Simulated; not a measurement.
A set of 12 reactions (group exchange), with CCSD(T)/CBS values in kJ/mol:

```json
{"reaction": "`[SeH][SiH]([SeH])[SeH]` + `[CH3][Zn][F]` → `[F][Zn][CH2][SeH]` + `[SeH][SiH2][SeH]`", "ΔE": "121.9"}
{"reaction": "`BCCO` + `CCC` → `BC(C)C` + `CCO`", "ΔE": "6.3"}
{"reaction": "`O[BH][GeH3]` + `CC` → `CC[BH][GeH3]` + H₂O", "ΔE": "134.5"}
{"reaction": "`C=CF` + `[SiH3]C=S` → `C=CC([SiH3])=S` + H–F", "ΔE": "-74.2"}
{"reaction": "`O[Si](Cl)(Br)Br` + `FCC(F)(F)F` → `F[Si](Cl)(Br)Br` + `OCC(F)(F)F`", "ΔE": "-43.1"}
{"reaction": "`CC1=C(N)S1` + `[OH][SnH2][Br]` → `[CH3][SnH]([OH])[Br]` + `NC1=CS1`", "ΔE": "-21.8"}
{"reaction": "`C=CC(C)(F)Cl` + `[SiH3][GeH3]` → `C=C[SiH2][GeH3]` + `CC(F)Cl`", "ΔE": "-17.9"}
{"reaction": "`C#[C][GeH2][SiH3]` + `[NH2][GaH2]` → `C#[C][GeH2][GaH][NH2]` + SiH₄", "ΔE": "-25.9"}
{"reaction": "`B[SiH](C)BF` + `CF` → `B[SiH](C)CF` + `BF`", "ΔE": "-3.2"}
{"reaction": "`OC#C[SeH]` + `B1[SiH2]S1` → `[SeH][SiH]1BS1` + `C#CO`", "ΔE": "-111.2"}
{"reaction": "`FC[NH][AlH2]` + CH₄ → `CCF` + `[NH2][AlH2]`", "ΔE": "-4.2"}
{"reaction": "`[NH2][Zn][O][SiH3]` + `B[SiH2]Cl` → `[SiH3]B[SiH2]Cl` + `[NH2][Zn][OH]`", "ΔE": "117.4"}
```

Calculated with an electronic-structure code (gas phase, PBE0-D4/def2-TZVP geometries, no zero-point term in ΔE). CBS: MP2 limit from def2 TZ/QZ plus the TZ coupled-cluster correction, frozen cores. This one scheme is used for every species. DFT in def2-TZVPP. B3LYP here is the variant with VWN-RPA as its local correlation; programs differ in this. Elements past krypton have def2 core potentials. For Br, Ga, Ge, Se, Sn outer-core shells are correlated without core-valence functions, which leaves a few kJ/mol of doubt a bond. Scalar relativity is left out up to krypton. Each species was taken in one conformer, which may not be the lowest.

(1) Give the mean, mean absolute and largest difference (level minus CCSD(T)/CBS, kJ/mol) for: r2SCAN-D4, PBE0-D4, ωB97M-V, B2PLYP, r2SCAN, PBE0, B3LYP, HF/def2-TZVPP, MP2/def2-TZVPP, HF/def2-QZVPP, MP2/def2-QZVPP, SCS-MP2/def2-QZVPP, HF/CBS(def2), MP2/CBS(def2). (Best estimate.)

The largest T1 diagnostic in the set is 0.017, for `B1[SiH2]S1` (customary mark 0.02).

CCSD(T)/CBS is a level of theory with its own doubt, and the functionals carry their triple-zeta basis error, so these figures describe this set and don't rank the functionals.

Results:

(1) The program gave:
```tsv
level	mean	mean absolute	largest
r2SCAN-D4	3.8	5.2	8.9
PBE0-D4	2.5	5.4	-16.3
ωB97M-V	3.2	4.0	16.3
B2PLYP	4.0	5.2	14.5
r2SCAN	4.1	5.5	11.3
PBE0	3.5	6.4	-14.9
B3LYP	5.5	7.2	24.3
HF/def2-TZVPP	7.9	12.4	36.1
MP2/def2-TZVPP	0.8	3.8	-10.8
HF/def2-QZVPP	7.9	12.7	37.8
MP2/def2-QZVPP	-0.4	3.2	-13.6
SCS-MP2/def2-QZVPP	1.6	3.3	14.1
HF/CBS(def2)	7.9	12.8	38.1
MP2/CBS(def2)	-1.2	3.8	-16.1
```

Wall times of runs on species here (2 to 13 atoms): PBE0-D4/def2-TZVPP single point (48 runs), 0.15 to 8 s each on 2 to 4 threads, plus one NVIDIA H100 GPU for one of the runs; B97M-V/def2-TZVPP single point (39 runs), 0.45 to 15 s each on 2 to 4 threads; wB97M-V/def2-TZVPP single point (48 runs), 0.55 to 25 s each on 2 to 4 threads, plus one NVIDIA H100 GPU for one of the runs; MP2/def2-QZVPP single point (34 runs), 4.7 to 57 s each on 2 to 4 threads, plus one NVIDIA H100 GPU for 2 of the runs; PBE0-D4/def2-TZVP relaxation (48 runs), 0.76 s to 3.3 min each on 2 to 4 threads, plus one NVIDIA H100 GPU for 2 of the runs; PBE0-D4/def2-TZVP vibrational analysis (39 runs), 0.8 s to 5.3 min each on 2 to 4 threads. They ran on various AMD EPYC, Arm Neoverse and Intel Xeon processors (where recorded). Some hosts and some GPUs were shared with other jobs. The program was a development build.
